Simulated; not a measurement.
Computed with an electronic-structure code on PBE0-D4/def2-TZVP structures; ΔE is electronic, products minus reactants. CCSD(T)/CBS is the MP2 limit (def2-TZVPP, def2-QZVPP) plus CCSD(T) − MP2 in def2-TZVPP, frozen cores. Functionals use def2-TZVPP. One conformer a species, not always the lowest.

Reaction (redistribution): `CS[SiH2][SiH3]` + `C[N]1[CH2][AlH]1` → `CS[SiH3]` + `C[N]1[AlH][CH]1[SiH3]`

(1) Is it downhill or uphill in electronic energy at CCSD(T)/CBS, and by how much? (Estimate.)

(2) What do these levels give: PBE-D4, ωB97M-V, B2PLYP, PBE, r2SCAN, HF/def2-TZVPP, MP2/def2-TZVPP, CCSD/def2-TZVPP, CCSD(T)/def2-TZVPP, MP2/def2-QZVPP, MP2/CBS(def2), CCSD/CBS(def2)? (An estimate is asked.)

Largest T1 diagnostic among the species: 0.015.

Answers

(1) Computed: Nearly level: ΔE = -0.6 kcal/mol.

(2) The program gave: PBE-D4 2.3, ωB97M-V -1.3, B2PLYP -0.4, PBE 2.8, r2SCAN 0.8, HF/def2-TZVPP -1.2, MP2/def2-TZVPP -2.0, CCSD/def2-TZVPP -0.5, CCSD(T)/def2-TZVPP -0.6, MP2/def2-QZVPP -2.1, MP2/CBS(def2) -2.1, CCSD/CBS(def2) -0.5 kcal/mol.

The D4 term adds −0.8 kcal/mol with B3LYP and −0.4 kcal/mol with PBE0; it sums over pairs of atoms, weighted by their polarisabilities, and B3LYP, whose exchange is more repulsive, gets the larger term.

B3LYP here is the variant with VWN-RPA as its local correlation; programs differ in this.

Wall times of runs on species here (9 to 13 atoms): PBE-D4/def2-TZVPP single point (4 runs), 1.1 to 3.9 s each; PBE0-D4/def2-TZVP vibrational analysis (3 runs), 39 s to 4.5 min each. They ran on 2 to 4 threads of Arm Neoverse V1 or Arm Neoverse V2 (where recorded). Some hosts were shared, so the times are rough. The program was a development build.
